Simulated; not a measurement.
Values are calculated unless marked as measured or tabulated.
Species: Pa LXXV. Configuration: [Ne] 3s2 3p5 (the NIST ground configuration).

Level of theory: Dirac Kohn-Sham, PBE, spin-unpolarised, spherical densities, point nucleus; open shells are shared between the two j in proportion to 2j + 1 (a radial shooting solver on a logarithmic mesh with Libxc functionals).

Energy parts (hartree):
total: -20488.8405
kinetic: 26210.2778
electron-nucleus: -48302.7786
Hartree: 1834.6920
exchange-correlation: -231.0317

Orbitals (lengths in bohr, moments of r in powers of bohr; <r^-3> diverges for s and p1/2; r(90%) holds 90 % of the orbital's charge):
| orbital | occ. | eigenvalue (hartree) | <r^-3> | <r> | <r^4> | r(90%) |
|---|---|---|---|---|---|---|
| 1s1/2 | 2 | -4386.195 | - | 0.01386 | 2.067e-07 | 0.0256 |
| 2s1/2 | 2 | -1004.112 | - | 0.05695 | 0.00002705 | 0.0899 |
| 2p1/2 | 2 | -978.6495 | - | 0.04618 | 0.00001547 | 0.0779 |
| 2p3/2 | 4 | -842.9767 | 34680 | 0.05600 | 0.00002822 | 0.0908 |
| 3s1/2 | 2 | -397.2395 | - | 0.1406 | 0.0007678 | 0.206 |
| 3p1/2 | 1.66667 | -387.7115 | - | 0.1312 | 0.0006302 | 0.197 |
| 3p3/2 | 3.33333 | -351.4804 | 10100 | 0.1461 | 0.0009334 | 0.217 |
| 3d3/2 | 0 | -339.5546 | 1844 | 0.1243 | 0.0005350 | 0.190 |
| 3d5/2 | 0 | -331.6210 | 1431 | 0.1288 | 0.0005995 | 0.196 |
| 4s1/2 | 0 | -209.0106 | - | 0.2659 | 0.008830 | 0.376 |

The highest occupied level is 3p3/2 at -9564.3 eV. For comparison, the ionisation energy in NIST's Atomic Spectra Database is 9620 eV (theoretical). In exact Kohn-Sham theory the highest level is minus the ionisation energy, but local and semilocal functionals leave it too shallow, through self-interaction and a potential that decays too fast; potentials with the right tail come closer. Summed over all electrons, <r^2> = 0.1905 bohr^2, which gives a Langevin (diamagnetic) susceptibility term of -0.151 x 10^-6 cm^3/mol. The density falls to 0.001 e/bohr^3 at r = 0.46 bohr.

Beside tabulated values, note that spin-unpolarised runs miss the spin-polarisation part of the exchange energy of open shells.

Cost: the calculation behind this took 0.07 s of wall time on one thread (processor not recorded).
